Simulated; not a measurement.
A nudged elastic band was laid between two geometries of BCl2H2N + H2 (8 atoms, charge 0, multiplicity 1).

Level of theory: RKS PBE-D4/6-31G* in the program.

```json
{
  "movable images": "7",
  "climbing image": "yes",
  "spring": "5.0 eV/Å²",
  "optimiser": "quadratic models (default)",
  "start path": "through a guess of the saddle point",
  "force threshold": "0.05 eV/Å",
  "iteration limit": "60",
  "end points": "relaxed"
}
```

First end point:

```xyz
8
Properties=species:S:1:pos:R:3
B 0.100 -0.703 0.158
N 0.018 -0.274 1.487
H -0.856 -0.278 2.009
H 0.830 0.052 2.006
Cl 1.661 -0.675 -0.691
Cl -1.360 -1.266 -0.686
H -0.665 3.166 1.254
H -0.519 2.431 1.194
```

Last end point:

```xyz
8
Properties=species:S:1:pos:R:3
B -0.019 0.445 0.055
N -0.169 0.331 1.683
H -0.293 -0.657 1.952
H 0.673 0.690 2.154
Cl 1.497 -0.552 -0.321
Cl -1.598 -0.277 -0.591
H 0.109 1.615 -0.214
H -0.991 0.859 2.012
```

Which bonds break or form, and what moves?

Bonds broken: H7–H8. Bonds formed: B1–H7, N2–H8. BCl2H2N + H2 becomes BCl2H4N.

What energy profile does the band end with?

The forces met the threshold. The highest image is number 4 of 0 to 8, 1.75 eV above the first end and 1.93 eV above the last; the last end lies 0.19 eV below the first. The profile has 2 maxima (images 4, 6) with wells between them (image 5): this band takes more than one step, which may be the mechanism or a detour left from its start path. Neighbouring images differ by up to 1.7 eV, so the band resolves the path poorly. A vibrational analysis at the climbing image gives one clearly imaginary mode, 1290i cm⁻¹: a first-order saddle point. The orbitals stay closed-shell, which can raise the energy where a bond breaks towards radicals; this wasn't checked here.

| image | path coordinate (Å) | energy (eV) | H7–H8 (Å) | B1–H7 (Å) | N2–H8 (Å) |
| --- | --- | --- | --- | --- | --- |
| 0 | 0.00 | 0.00 | 0.75 | 4.09 | 2.77 |
| 1 | 0.82 | 0.00 | 0.75 | 3.70 | 2.84 |
| 2 | 1.65 | 0.03 | 0.75 | 3.04 | 2.73 |
| 3 | 2.47 | 0.38 | 0.76 | 2.25 | 2.16 |
| 4 | 3.29 | 1.75 | 0.99 | 1.41 | 1.44 |
| 5 | 4.18 | 0.07 | 1.98 | 1.21 | 1.03 |
| 6 | 5.06 | 0.15 | 2.97 | 1.21 | 1.04 |
| 7 | 5.95 | -0.12 | 2.47 | 1.21 | 1.03 |
| 8 | 6.83 | -0.19 | 2.60 | 1.21 | 1.03 |

What is the geometry of the highest image?


```xyz
8
Properties=species:S:1:pos:R:3:forces:R:3
B -0.084 0.184 0.263 -0.01 0.00 0.00
N -0.078 0.216 1.808 0.01 0.02 -0.01
H -0.862 -0.236 2.282 0.01 0.00 0.00
H 0.820 0.052 2.266 -0.01 -0.01 0.01
Cl 1.538 -0.117 -0.489 0.00 0.00 0.00
Cl -1.546 -0.606 -0.461 0.01 0.00 0.00
H -0.304 1.562 0.040 0.00 0.01 0.00
H -0.276 1.400 1.020 0.00 -0.02 -0.01
```

Time of the run: 3.7 min on 1 thread of Intel(R) Xeon(R) Platinum 8488C (Sapphire Rapids) (shared host), peak memory 0.12 GiB.
